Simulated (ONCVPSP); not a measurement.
# PBE ONCV dataset for dysprosium, scalar-relativistic all-electron reference.

The input file (ONCVPSP 4.0.1):

```
# ATOM AND REFERENCE CONFIGURATION
# atsym  z   nc   nv     iexc    psfile
  Dy 66.00    9    4        4      upf
#
#   n    l    f
    1    0    2.00
    2    0    2.00
    2    1    6.00
    3    0    2.00
    3    1    6.00
    3    2   10.00
    4    0    2.00
    4    1    6.00
    4    2   10.00
    4    3   10.00
    5    0    2.00
    5    1    6.00
    6    0    1.75
#
# PSEUDOPOTENTIAL AND OPTIMIZATION
# lmax
    3
#
#   l,   rc,      ep,       ncon, nbas, qcut
    0    2.20    0.00    4    8    7.20
    1    2.25    0.00    4    9    5.90
    2    2.10    0.25    4    7    4.80
    3    0.95    0.00    5    9   21.50
#
# LOCAL POTENTIAL
# lloc, lpopt,  rc(5),   dvloc0
    4    3    0.95    0.00
#
# VANDERBILT-KLEINMAN-BYLANDER PROJECTORs
# l, nproj, debl
    0    3    1.50
    1    1    1.40
    2    2    0.50
    3    1    4.00
#
# MODEL CORE CHARGE
# icmod, fcfact, rcfact
    1    0.25    0.00
#
# LOG DERIVATIVE ANALYSIS
# epsh1, epsh2, depsh
   -3.00    5.00    0.02
#
# OUTPUT GRID
# rlmax, drl
    6.00    0.01
#
# TEST CONFIGURATIONS
# ncnf
    4
# nvcnf
#   n    l    f
    4
    4    3   10.00
    5    0    2.00
    5    1    6.00
    6    0    2.00
#
    4
    4    3   10.00
    5    0    2.00
    5    1    6.00
    6    0    1.00
#
    4
    4    3   10.00
    5    0    2.00
    5    1    6.00
    6    0    0.00
#
    4
    4    3   11.00
    5    0    2.00
    5    1    6.00
    6    0    0.00
#
```

Command:

```bash
oncvpsp.x < Dy.dat > Dy.out
```

The program printed (shortened: citation, most of the input echo, consistency checks and plot data are left out):

```
ONCVPSP  (Optimized Norm-Conservinng Vanderbilt PSeudopotential)
scalar-relativistic version 4.0.1

sratom123: lschfb convergence ERROR n,l,iter=   4   3   7
```

The run stopped because the all-electron bound-state solver failed for one shell.

The run took about 0.1 s on one core of a shared server CPU.
